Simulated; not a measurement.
Species: Ga15P15H36 rod of 6 cages (charge 0, multiplicity 1).

All values below come from PBE-D3(BJ)/def2-SVP. No frequencies were computed at this level.

Input:
```yaml
crystal:
  periodic: [false, false, false]
  atoms:
    - { symbol: Ga, position_ang: [-0.783081, 2.086894, -0.737255] }
    - { symbol: P, position_ang: [-2.207122, 0.735685, 0.675938] }
    - { symbol: P, position_ang: [0.734553, 0.749862, -1.948468] }
    - { symbol: P, position_ang: [0.711042, 3.452349, 0.783692] }
    - { symbol: Ga, position_ang: [-3.649008, -0.747397, -0.833964] }
    - { symbol: Ga, position_ang: [-0.622334, -0.637932, -3.382339] }
    - { symbol: Ga, position_ang: [-0.906694, -0.910914, 1.820502] }
    - { symbol: Ga, position_ang: [2.075868, -0.773373, -0.750094] }
    - { symbol: Ga, position_ang: [1.92969, 1.92822, -3.613847] }
    - { symbol: Ga, position_ang: [2.07777, 2.075161, 2.218565] }
    - { symbol: Ga, position_ang: [1.932157, 4.769531, -0.822301] }
    - { symbol: P, position_ang: [-2.020329, -1.989018, -2.016574] }
    - { symbol: P, position_ang: [0.728858, -2.206022, 0.656866] }
    - { symbol: P, position_ang: [0.633181, 0.627418, 3.49473] }
    - { symbol: P, position_ang: [3.448396, 0.710824, 0.776226] }
    - { symbol: P, position_ang: [3.35588, 3.361504, -2.113081] }
    - { symbol: Ga, position_ang: [-0.771396, -3.62769, -0.86074] }
    - { symbol: Ga, position_ang: [4.764716, 1.934104, -0.827317] }
    - { symbol: P, position_ang: [-4.964641, -2.160132, 0.602768] }
    - { symbol: P, position_ang: [-2.255598, -2.262316, 3.300847] }
    - { symbol: P, position_ang: [3.665948, 3.662409, 3.393187] }
    - { symbol: P, position_ang: [3.528785, 6.146164, 0.642804] }
    - { symbol: Ga, position_ang: [-3.328087, -3.369026, -3.491315] }
    - { symbol: Ga, position_ang: [-3.817578, -3.822302, 1.854829] }
    - { symbol: Ga, position_ang: [5.175481, 5.172005, 2.132536] }
    - { symbol: P, position_ang: [-2.161764, -4.959476, 0.586018] }
    - { symbol: P, position_ang: [6.14514, 3.526727, 0.638548] }
    - { symbol: Ga, position_ang: [-6.386844, -3.712238, -0.666837] }
    - { symbol: P, position_ang: [-4.730159, -4.717702, -2.051571] }
    - { symbol: Ga, position_ang: [-3.721927, -6.378373, -0.675169] }
    - { symbol: H, position_ang: [-1.531596, 3.187902, -1.556181] }
    - { symbol: H, position_ang: [-2.680685, 1.497018, 1.744094] }
    - { symbol: H, position_ang: [0.062454, 4.356445, 1.620315] }
    - { symbol: H, position_ang: [-4.479138, 0.270473, -1.678434] }
    - { symbol: H, position_ang: [0.410756, -1.557601, -4.085349] }
    - { symbol: H, position_ang: [-1.50821, 0.377463, -4.14955] }
    - { symbol: H, position_ang: [3.175425, -1.516671, -1.575694] }
    - { symbol: H, position_ang: [2.988642, 1.027365, -4.296209] }
    - { symbol: H, position_ang: [1.039117, 2.983465, -4.314548] }
    - { symbol: H, position_ang: [1.061573, 5.84233, -1.543685] }
    - { symbol: H, position_ang: [1.493331, -2.68893, 1.718558] }
    - { symbol: H, position_ang: [0.052145, 1.504532, 4.402607] }
    - { symbol: H, position_ang: [1.506421, 0.058805, 4.414118] }
    - { symbol: H, position_ang: [4.352284, 0.057837, 1.609597] }
    - { symbol: H, position_ang: [4.239904, 4.245615, -2.725818] }
    - { symbol: H, position_ang: [0.241046, -4.449152, -1.719228] }
    - { symbol: H, position_ang: [5.836647, 1.06525, -1.552009] }
    - { symbol: H, position_ang: [-5.62234, -1.387927, 1.551958] }
    - { symbol: H, position_ang: [-2.766875, -1.311044, 4.174922] }
    - { symbol: H, position_ang: [-1.308926, -2.758798, 4.188376] }
    - { symbol: H, position_ang: [2.942473, 4.39421, 4.324417] }
    - { symbol: H, position_ang: [4.397067, 2.939895, 4.325674] }
    - { symbol: H, position_ang: [2.896026, 7.186736, 1.307836] }
    - { symbol: H, position_ang: [4.267295, 6.959399, -0.206539] }
    - { symbol: H, position_ang: [-2.310585, -4.315874, -4.184141] }
    - { symbol: H, position_ang: [-4.249504, -2.401275, -4.27806] }
    - { symbol: H, position_ang: [-4.601761, -4.61127, 2.946728] }
    - { symbol: H, position_ang: [6.061865, 6.058523, 3.069217] }
    - { symbol: H, position_ang: [-1.37667, -5.613672, 1.526911] }
    - { symbol: H, position_ang: [7.185328, 2.892507, 1.302808] }
    - { symbol: H, position_ang: [6.959002, 4.266058, -0.209485] }
    - { symbol: H, position_ang: [-7.40697, -2.840829, -1.447598] }
    - { symbol: H, position_ang: [-6.854534, -4.693199, 0.460085] }
    - { symbol: H, position_ang: [-5.477012, -5.461835, -2.948662] }
    - { symbol: H, position_ang: [-2.858182, -7.401725, -1.459744] }
    - { symbol: H, position_ang: [-4.695222, -6.847397, 0.458028] }
basis:
  gaussian: { orbitals: def2-svp }
hamiltonian:
  xc: pbe
  dispersion: d3bj
relax:
  max_steps: 150
  f_tol: 0.02
scf:
  lower_state_search: "off"
```

Output:

```
Functional definition: PBE
these checks for a lower state are left out or cut short: stability, starts, cluster_reference, orbital_swaps, neighbouring_geometries, increment
10518 factors; their error is unknown
mean field evaluation 1: about -925255.0445 eV, gradient 1.2e2 eV
mean field evaluation 2: about -925029.9653 eV, gradient 2.7e2 eV
mean field evaluation 4: about -925270.4179 eV, gradient 5.0e1 eV
mean field evaluation 8: about -925278.1302 eV, gradient 2.0e0 eV
mean field evaluation 16: about -925277.7506 eV, gradient 2.8e-2 eV
mean field -925277.75064145 eV, -34003.3301602878 hartree, gradient 6.2e-6 eV, S^2 0.000000; 0 other end points of the search recorded, 0 dependent functions left out
reference -925277.75077388 eV, -34003.3301651549 hartree; 363, 363 occupied and 567, 567 virtual orbitals, 10518 factors
relax step   1: F+E_penalty+E_count = -925282.50563948 eV  Δ(F+E_penalty+E_count) = +0.000e0 eV  max|allowed force component| = 1.550e0 eV/Å  Δτ_max = 0.0000 Å  (24 SCF iters, accepted)
these checks for a lower state are left out or cut short: stability, starts, cluster_reference, orbital_swaps, neighbouring_geometries, increment
10518 factors; their error is unknown
mean field evaluation 32: about -925278.6551 eV, gradient 4.0e-5 eV
mean field -925278.65513532 eV, -34003.3633998247 hartree, gradient 1.0e-6 eV, S^2 0.000000; 0 other end points of the search recorded, 0 dependent functions left out
reference -925278.65526715 eV, -34003.3634046694 hartree; 363, 363 occupied and 567, 567 virtual orbitals, 10518 factors
relax step   2: F+E_penalty+E_count = -925283.53784088 eV  Δ(F+E_penalty+E_count) = -1.032e0 eV  max|allowed force component| = 4.647e-1 eV/Å  Δτ_max = 0.1857 Å  (26 SCF iters, accepted)
these checks for a lower state are left out or cut short: stability, starts, cluster_reference, orbital_swaps, neighbouring_geometries, increment
10518 factors; their error is unknown
mean field -925278.82958458 eV, -34003.3698107167 hartree, gradient 1.5e-6 eV, S^2 0.000000; 0 other end points of the search recorded, 0 dependent functions left out
reference -925278.82971625 eV, -34003.3698155554 hartree; 363, 363 occupied and 567, 567 virtual orbitals, 10518 factors
relax step   3: F+E_penalty+E_count = -925283.72479071 eV  Δ(F+E_penalty+E_count) = -1.869e-1 eV  max|allowed force component| = 1.666e-1 eV/Å  Δτ_max = 0.1529 Å  (20 SCF iters, accepted)
these checks for a lower state are left out or cut short: stability, starts, cluster_reference, orbital_swaps, neighbouring_geometries, increment
10518 factors; their error is unknown
mean field -925278.90037824 eV, -34003.3724123358 hartree, gradient 1.8e-6 eV, S^2 0.000000; 0 other end points of the search recorded, 0 dependent functions left out
reference -925278.90050981 eV, -34003.3724171709 hartree; 363, 363 occupied and 567, 567 virtual orbitals, 10518 factors
relax step   4: F+E_penalty+E_count = -925283.77982860 eV  Δ(F+E_penalty+E_count) = -5.504e-2 eV  max|allowed force component| = 1.424e-1 eV/Å  Δτ_max = 0.2000 Å  (20 SCF iters, accepted)
these checks for a lower state are left out or cut short: stability, starts, cluster_reference, orbital_swaps, neighbouring_geometries, increment
10518 factors; their error is unknown
mean field -925278.91834111 eV, -34003.3730724589 hartree, gradient 2.6e-6 eV, S^2 0.000000; 0 other end points of the search recorded, 0 dependent functions left out
reference -925278.91847269 eV, -34003.3730772946 hartree; 363, 363 occupied and 567, 567 virtual orbitals, 10518 factors
relax step   5: F+E_penalty+E_count = -925283.79070463 eV  Δ(F+E_penalty+E_count) = -1.088e-2 eV  max|allowed force component| = 1.345e-1 eV/Å  Δτ_max = 0.0983 Å  (19 SCF iters, accepted)
these checks for a lower state are left out or cut short: stability, starts, cluster_reference, orbital_swaps, neighbouring_geometries, increment
10518 factors; their error is unknown
mean field -925278.93662056 eV, -34003.3737442162 hartree, gradient 1.1e-6 eV, S^2 0.000000; 0 other end points of the search recorded, 0 dependent functions left out
reference -925278.93675206 eV, -34003.3737490490 hartree; 363, 363 occupied and 567, 567 virtual orbitals, 10518 factors
relax step   6: F+E_penalty+E_count = -925283.81113374 eV  Δ(F+E_penalty+E_count) = -2.043e-2 eV  max|allowed force component| = 3.895e-2 eV/Å  Δτ_max = 0.0385 Å  (20 SCF iters, accepted)
these checks for a lower state are left out or cut short: stability, starts, cluster_reference, orbital_swaps, neighbouring_geometries, increment
10518 factors; their error is unknown
mean field evaluation 64: about -925279.3184 eV, gradient 3.4e0 eV
mean field -925278.93795341 eV, -34003.3737931977 hartree, gradient 2.8e-6 eV, S^2 0.000000; 0 other end points of the search recorded, 0 dependent functions left out
reference -925278.93808487 eV, -34003.3737980290 hartree; 363, 363 occupied and 567, 567 virtual orbitals, 10518 factors
relax step   7: F+E_penalty+E_count = -925283.81506085 eV  Δ(F+E_penalty+E_count) = -3.927e-3 eV  max|allowed force component| = 2.839e-2 eV/Å  Δτ_max = 0.0418 Å  (20 SCF iters, accepted)
these checks for a lower state are left out or cut short: stability, starts, cluster_reference, orbital_swaps, neighbouring_geometries, increment
10518 factors; their error is unknown
mean field -925278.93998253 eV, -34003.3738677666 hartree, gradient 2.8e-6 eV, S^2 0.000000; 0 other end points of the search recorded, 0 dependent functions left out
reference -925278.94011393 eV, -34003.3738725955 hartree; 363, 363 occupied and 567, 567 virtual orbitals, 10518 factors
relax step   8: F+E_penalty+E_count = -925283.81671053 eV  Δ(F+E_penalty+E_count) = -1.650e-3 eV  max|allowed force component| = 1.716e-2 eV/Å  Δτ_max = 0.0280 Å  (20 SCF iters, accepted)
Total energy: -925283.81684193 eV, -34003.5530890438 hartree
Atom 0 at    -0.773310     2.046826    -0.869124 Å, force    -0.001883    -0.006487     0.002285 eV/Å
Atom 1 at    -2.062264     0.645284     0.567930 Å, force     0.007531    -0.000183    -0.004874 eV/Å
Atom 2 at     0.697110     0.698152    -2.079418 Å, force     0.008311     0.011059    -0.000856 eV/Å
Atom 3 at     0.712748     3.412539     0.586799 Å, force    -0.000535     0.010054     0.003833 eV/Å
Atom 4 at    -3.572810    -0.771114    -0.804190 Å, force     0.002415     0.000755     0.002354 eV/Å
Atom 5 at    -0.738398    -0.741571    -3.523734 Å, force    -0.013532    -0.013811    -0.001647 eV/Å
Atom 6 at    -0.739969    -0.739250     1.888583 Å, force    -0.003953    -0.002797    -0.000193 eV/Å
Atom 7 at     2.046932    -0.771533    -0.869869 Å, force    -0.007238    -0.003997     0.002712 eV/Å
Atom 8 at     1.985439     1.992553    -3.616530 Å, force    -0.005314    -0.006561     0.004074 eV/Å
Atom 9 at     2.083583     2.083186     1.926849 Å, force    -0.007119    -0.006040    -0.001947 eV/Å
Atom 10 at     2.008080     4.844105    -0.803962 Å, force     0.005595    -0.006891    -0.002741 eV/Å
Atom 11 at    -2.069901    -2.073134    -2.038063 Å, force     0.004893     0.007796    -0.002510 eV/Å
Atom 12 at     0.646344    -2.060502     0.568760 Å, force     0.000033     0.007216    -0.005418 eV/Å
Atom 13 at     0.693896     0.690653     3.268648 Å, force     0.000149     0.000105    -0.007757 eV/Å
Atom 14 at     3.413020     0.714290     0.584992 Å, force     0.011466     0.000319     0.002297 eV/Å
Atom 15 at     3.373455     3.376210    -2.037715 Å, force     0.002517     0.003413     0.008968 eV/Å
Atom 16 at    -0.769121    -3.573956    -0.800883 Å, force     0.001226     0.001011     0.003805 eV/Å
Atom 17 at     4.843259     2.010680    -0.806672 Å, force    -0.007025     0.004439    -0.001156 eV/Å
Atom 18 at    -4.806193    -2.163792     0.679996 Å, force     0.006962     0.006007     0.004773 eV/Å
Atom 19 at    -2.075902    -2.076398     3.306866 Å, force     0.000243     0.001269    -0.006280 eV/Å
Atom 20 at     3.469603     3.465984     3.350327 Å, force    -0.000630     0.000714    -0.002287 eV/Å
Atom 21 at     3.474350     6.067846     0.760538 Å, force     0.001224     0.001547     0.011456 eV/Å
Atom 22 at    -3.459275    -3.474193    -3.496602 Å, force    -0.003428    -0.003696     0.002638 eV/Å
Atom 23 at    -3.620118    -3.616625     2.097516 Å, force    -0.003553    -0.003021    -0.000719 eV/Å
Atom 24 at     4.988213     4.988335     2.260394 Å, force     0.001074    -0.001444    -0.011891 eV/Å
Atom 25 at    -2.164585    -4.804046     0.683953 Å, force     0.006611     0.006075     0.003164 eV/Å
Atom 26 at     6.067450     3.475654     0.758721 Å, force     0.001649     0.002459     0.012105 eV/Å
Atom 27 at    -6.388760    -3.545368    -0.615813 Å, force    -0.017158    -0.002498    -0.002650 eV/Å
Atom 28 at    -4.736790    -4.739863    -1.879760 Å, force    -0.004871    -0.004561    -0.000098 eV/Å
Atom 29 at    -3.551701    -6.388896    -0.603138 Å, force    -0.002524    -0.016966    -0.003151 eV/Å
Atom 30 at    -1.625283     3.139309    -1.618113 Å, force    -0.001494     0.000372    -0.001226 eV/Å
Atom 31 at    -2.763040     1.481309     1.500678 Å, force     0.000553     0.000773     0.002230 eV/Å
Atom 32 at     0.011381     4.259755     1.509162 Å, force    -0.000818     0.000033    -0.000877 eV/Å
Atom 33 at    -4.471350     0.282273    -1.559189 Å, force     0.000913    -0.000492     0.000826 eV/Å
Atom 34 at     0.326348    -1.656244    -4.254422 Å, force     0.001924    -0.002142    -0.002654 eV/Å
Atom 35 at    -1.653744     0.319969    -4.258189 Å, force    -0.002011     0.001844    -0.002255 eV/Å
Atom 36 at     3.138403    -1.624565    -1.619069 Å, force     0.000753    -0.001218    -0.001646 eV/Å
Atom 37 at     3.095847     1.118604    -4.320211 Å, force     0.000485    -0.002787    -0.003002 eV/Å
Atom 38 at     1.107845     3.105866    -4.311184 Å, force    -0.003055     0.000190    -0.003226 eV/Å
Atom 39 at     1.207874     5.963024    -1.564106 Å, force     0.001744    -0.002572     0.003843 eV/Å
Atom 40 at     1.483241    -2.758755     1.502646 Å, force     0.001168     0.000204     0.002178 eV/Å
Atom 41 at    -0.016660     1.514408     4.198546 Å, force    -0.002318     0.003778     0.000728 eV/Å
Atom 42 at     1.521035    -0.026186     4.190636 Å, force     0.003675    -0.001562     0.001216 eV/Å
Atom 43 at     4.260840     0.012442     1.506383 Å, force     0.000765    -0.000707    -0.000340 eV/Å
Atom 44 at     4.248321     4.252955    -2.761743 Å, force    -0.000094    -0.000833    -0.003436 eV/Å
Atom 45 at     0.284599    -4.474912    -1.552416 Å, force    -0.000628     0.000798     0.000129 eV/Å
Atom 46 at     5.961619     1.210500    -1.567688 Å, force    -0.002752     0.002225     0.003623 eV/Å
Atom 47 at    -5.550564    -1.303630     1.552581 Å, force    -0.003481    -0.001749    -0.002126 eV/Å
Atom 48 at    -2.704022    -1.178969     4.230393 Å, force     0.000696     0.003418     0.000503 eV/Å
Atom 49 at    -1.175901    -2.711512     4.222938 Å, force     0.003306     0.000473     0.001486 eV/Å
Atom 50 at     2.674904     4.202051     4.284461 Å, force     0.000020     0.000761     0.000589 eV/Å
Atom 51 at     4.210482     2.666793     4.276681 Å, force     0.001373    -0.000130     0.002036 eV/Å
Atom 52 at     2.737377     7.003946     1.554371 Å, force    -0.001016     0.004023    -0.001358 eV/Å
Atom 53 at     4.284633     7.010725     0.051022 Å, force    -0.000452    -0.001073    -0.000306 eV/Å
Atom 54 at    -2.456319    -4.447763    -4.242675 Å, force     0.000817    -0.001300    -0.000673 eV/Å
Atom 55 at    -4.427097    -2.480328    -4.261827 Å, force    -0.001218     0.001242     0.000278 eV/Å
Atom 56 at    -4.373846    -4.369068     3.258175 Å, force     0.003123     0.003048    -0.003793 eV/Å
Atom 57 at     5.866062     5.865031     3.220504 Å, force    -0.002919    -0.002284     0.002626 eV/Å
Atom 58 at    -1.306181    -5.547056     1.559383 Å, force    -0.001373    -0.003906    -0.001445 eV/Å
Atom 59 at     7.002931     2.737491     1.552206 Å, force     0.003779    -0.000987    -0.001482 eV/Å
Atom 60 at     7.011050     4.286444     0.050723 Å, force    -0.001253    -0.000923    -0.001110 eV/Å
Atom 61 at    -7.193787    -2.513529    -1.508437 Å, force     0.005340    -0.005802     0.004513 eV/Å
Atom 62 at    -7.091508    -4.478824     0.457516 Å, force     0.004503     0.009441    -0.004345 eV/Å
Atom 63 at    -5.564370    -5.569237    -2.708696 Å, force     0.002541     0.002525     0.000323 eV/Å
Atom 64 at    -2.524589    -7.206739    -1.489416 Å, force    -0.005467     0.005606     0.004712 eV/Å
Atom 65 at    -4.489420    -7.078063     0.475478 Å, force     0.009734     0.004428    -0.004827 eV/Å
Dipole moment:     4.301600     4.302717     4.202975 e Å
Checks for a lower state left out: stability, starts, cluster_reference, orbital_swaps, neighbouring_geometries, increment
```

Cost: about 60 core-minutes (a rough figure).
